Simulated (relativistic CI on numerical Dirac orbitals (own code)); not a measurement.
**Slater and spin-orbit integrals, Fm53+**

Method of calculation: Dirac-Coulomb-Breit CI, KLI orbitals optimised for each configuration, model QED, unscaled Slater integrals (own radial code, finite nucleus).

Slater integrals F^k, G^k are unscaled and averaged over j, outside the closed core [Ar] 3d10; ζ comes from projecting the Hamiltonian with its Breit term on Σ l·s of the shell.

- 4s²4p⁶4d¹⁰4f: ζ(4f) = 57152 cm⁻¹; <r>(4f) = 0.2611, <r^2>(4f) = 0.07716 (bohr units).
- 4s²4p⁶4d⁹4f²: ζ(4d) = 265250, F^2(4f,4f) = 409300, F^4(4f,4f) = 269120, F^6(4f,4f) = 197590, F^2(4d,4f) = 354860, F^4(4d,4f) = 229920, G^1(4d,4f) = 348960, G^3(4d,4f) = 244980, G^5(4d,4f) = 181320, ζ(4f) = 56797 cm⁻¹; <r>(4d) = 0.2838, <r^2>(4d) = 0.09228, <r>(4f) = 0.2614, <r^2>(4f) = 0.07735 (bohr units).
- 4s²4p⁵4d¹⁰4f²: ζ(4p) = 2.3513e+06, F^2(4f,4f) = 409260, F^4(4f,4f) = 269090, F^6(4f,4f) = 197570, F^2(4p,4f) = 361230, G^2(4p,4f) = 279400, G^4(4p,4f) = 206740, ζ(4f) = 56643 cm⁻¹; <r>(4p) = 0.2806, <r^2>(4p) = 0.08963, <r>(4f) = 0.2614, <r^2>(4f) = 0.07736 (bohr units).

Averages of the first 10 configurations, taken without configuration mixing, which lowers the lowest level and can move excited configurations by several eV; other configurations of the list can lie among them:

| Configuration | Parity | States | Average energy above the lowest level (eV) |
| --- | --- | --- | --- |
| 4s²4p⁶4d¹⁰4f | odd | 14 | 15.0 |
| 4s²4p⁶4d⁹4f² | even | 910 | 401.3 |
| 4s²4p⁵4d¹⁰4f² | odd | 546 | 899.1 |
| 4s²4p⁶4d¹⁰5s | even | 2 | 600.0 |
| 4s²4p⁴4d¹⁰4f³ | odd | 5460 | 1784.7 |
| 4s²4p⁶4d¹⁰5p | odd | 6 | 808.6 |
| 4s4p⁶4d¹⁰4f² | even | 182 | 1386.7 |
| 4s²4p⁶4d⁹4f5s | odd | 280 | 981.5 |
| 4s²4p⁶4d¹⁰5d | even | 10 | 1024.1 |
| 4s²4p⁶4d⁸4f²5s | even | 8190 | 1367.0 |

Cost: the run behind this needed 2.6 s (wall time) on one thread (processor not recorded).
